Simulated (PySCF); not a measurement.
# Run times: darmstadtium in even-tempered 16s13p7d4f3g

Measured wall times of calculations with PySCF 2.14 in an even-tempered Gaussian basis (16 s from 32 bohr⁻², ratio 2.5; 13 p from 42 bohr⁻², ratio 2.5; 7 d from 42 bohr⁻², ratio 2.5; 4 f from 160 bohr⁻², ratio 2.7; 3 g from 240 bohr⁻², ratio 2.7), with the spin-free X2C one-electron Hamiltonian (Gaussian nucleus), run from one Python driver. Hardware: 1 thread of Neoverse-N1 on a shared host, 1.3 GiB allowed. The two-electron integrals over 145 functions were computed once and kept in memory (1.8 CPU seconds with the set-up); the times below exclude them. Kohn-Sham runs start from converged Hartree-Fock orbitals.

Launch command (the driver calls PySCF for each step listed in the task file):

```bash
OMP_NUM_THREADS=1 python atomrun3.py TASK.json OUT
```

```csv
species,step,iterations,wall time (s)
Ds⁸⁴⁺ [Ar] 3d8,UHF with spin-orbit constants,4,25
Ds⁸⁴⁺ [Ar] 3d8,LDA,4,2.8
Ds⁸⁴⁺ [Ar] 3d8,PBE,4,3.7
Ds⁸⁴⁺ [Ar] 3d8,PBE0,3,5.1
Ds⁸⁴⁺ [Ar] 3d8,r2SCAN,4,9.6
Ds⁸⁴⁺ [Ar] 3d8,BP86,4,3.6
Ds⁸⁴⁺ [Ar] 3d8,MP2 (16 electrons),,6.8
Ds⁸⁵⁺ [Ar] 3d7,UHF with spin-orbit constants,4,24
Ds⁸⁵⁺ [Ar] 3d7,LDA,4,2.8
Ds⁸⁵⁺ [Ar] 3d7,PBE,4,3.6
Ds⁸⁵⁺ [Ar] 3d7,PBE0,4,6.2
Ds⁸⁵⁺ [Ar] 3d7,r2SCAN,4,9.5
Ds⁸⁵⁺ [Ar] 3d7,r2SCANh,4,12
Ds⁸⁵⁺ [Ar] 3d7,BP86,4,3.6
Ds⁸⁵⁺ [Ar] 3d7,MP2 (15 electrons),,6.6
```

Task: Roughly how long does r2SCANh take for Ds⁸⁴⁺ [Ar] 3d8 here?

Result: About 12 s.

Peak memory of the process: 1.2 GiB. Times on a shared host vary from run to run.
